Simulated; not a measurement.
Mn XI, 15 electrons, occupied as [Ne] 3s2 3p3. Calculated with a radial shooting solver on a logarithmic mesh with Libxc functionals: non-relativistic Kohn-Sham, BLYP, spin-unpolarised, spherical densities, point nucleus.

Unscreened Slater integrals over Kohn-Sham orbitals (cm^-1).

integral,value
"F0(3p,3p)",259200
"F2(3p,3p)",131790
"F0(3p,3s)",258970
"G1(3p,3s)",171740
"F0(3p,2p)",346310
"F2(3p,2p)",78422
"G0(3p,2p)",31570
"G2(3p,2p)",33558
"F0(3p,2s)",337890
"G1(3p,2s)",24528
"F0(3s,3s)",259120
"F0(3s,2p)",341200
"G1(3s,2p)",31953
"F0(3s,2s)",335080
"G0(3s,2s)",25397
"F0(2p,2p)",812850
"F2(2p,2p)",383510
"F0(2p,2s)",748310
"G1(2p,2s)",431800
"F0(2s,2s)",706620

Derived for the open shells (J is the average intra-shell exchange parameter used in DFT+U). 3p: J = F2/5 = 26360 cm^-1.

Time and hardware: the run behind this needed 0.07 s on one thread of Arm Neoverse N1. The host was shared with other jobs, which can slow a run.
